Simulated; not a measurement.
Input:

Input:
```yaml
crystal:
  periodic: [false, false, false]
  atoms:
    - {symbol: Pb, position_ang: [0.00287726, 0.00331022, 0.46954697]}
    - {symbol: Cl, position_ang: [1.23637282, 1.42415907, -1.15015183]}
    - {symbol: Cl, position_ang: [-1.25025137, -1.44012601, -1.11472177]}
basis:
  gaussian:
    orbitals: def2-TZVPD
hamiltonian:
  xc: {name: r2SCAN}
magnetization: {spin_polarized: true, initial_magnetization: 2}
```

Q: Predict the final energy.

A: -1113.33180 Eh (r2SCAN/def2-TZVPD). The basis has 148 functions.

This state (charge 0, triplet) is run at the relaxed geometry of the species with charge 0 and multiplicity 1, and is a spin state other than that species' own.
